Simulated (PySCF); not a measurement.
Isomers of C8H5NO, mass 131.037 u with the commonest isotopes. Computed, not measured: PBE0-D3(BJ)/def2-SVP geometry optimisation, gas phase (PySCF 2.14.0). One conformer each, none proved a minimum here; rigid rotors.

Question: Order these by rotational constant C, largest first.
A. `[N:1]#[C:2][c:3]1[cH:4][cH:5][cH:6][c:7]([CH:8]=[O:9])[cH:10]1` with C6–C7–C8–O9 180° (3-cyanobenzaldehyde)
B. `[N:1]#[C:2][C:3](=[O:4])[c:5]1[cH:6][cH:7][cH:8][cH:9][cH:10]1` with C2–C3–C5–C6 180°
C. `[N:1]#[C:2][c:3]1[cH:4][cH:5][c:6]([CH:7]=[O:8])[cH:9][cH:10]1` with C5–C6–C7–O8 1° (4-formylbenzonitrile)

Answer: B (731.7 MHz), A (689.1 MHz), C (623.9 MHz).

Question: Order these by dipole moment, largest first.
A. `[N:1]#[C:2][C:3](=[O:4])[c:5]1[cH:6][cH:7][cH:8][cH:9][cH:10]1` with C2–C3–C5–C6 180°
B. `[N:1]#[C:2][c:3]1[cH:4][cH:5][cH:6][c:7]([CH:8]=[O:9])[cH:10]1` with C6–C7–C8–O9 180°
C. `[N:1]#[C:2][c:3]1[cH:4][cH:5][c:6]([CH:7]=[O:8])[cH:9][cH:10]1` with C5–C6–C7–O8 1° (4-formylbenzonitrile)

Answer: B (5.35 D), A (4.81 D), C (2.46 D).

Question: Order these by radius of gyration √(Σ m r²/M), smallest first.
A. `[N:1]#[C:2][c:3]1[cH:4][cH:5][cH:6][c:7]([CH:8]=[O:9])[cH:10]1` with C6–C7–C8–O9 180°
B. `[N:1]#[C:2][C:3](=[O:4])[c:5]1[cH:6][cH:7][cH:8][cH:9][cH:10]1` with C2–C3–C5–C6 180°
C. `[N:1]#[C:2][c:3]1[cH:4][cH:5][c:6]([CH:7]=[O:8])[cH:9][cH:10]1` with C5–C6–C7–O8 1°

Answer: B (2.296 Å), A (2.366 Å), C (2.486 Å).

| SMILES | point group | Ia (u·Å²) | Ib (u·Å²) | Ic (u·Å²) | κ | μa (D) | μb (D) | μc (D) |
| --- | --- | --- | --- | --- | --- | --- | --- | --- |
| N#CC(=O)c1ccccc1 | Cs | 171.69 | 518.97 | 690.66 | -0.78 | 4.79 | 0.40 | 0.00 |
| N#Cc1cccc(C=O)c1 | Cs | 220.97 | 512.44 | 733.41 | -0.63 | 2.13 | 4.91 | 0.00 |
| N#Cc1ccc(C=O)cc1 | Cs | 100.36 | 709.67 | 810.03 | -0.96 | 1.68 | 1.80 | 0.03 |

Time and hardware: 3 timed runs behind this (PBE0-D3(BJ)/def2-SVP geometry optimisation; inputs of 15 atoms) took 42 s to 1.8 min of wall time each, on one thread of Arm Neoverse N1 (where recorded). Some hosts were shared, so the times are rough.
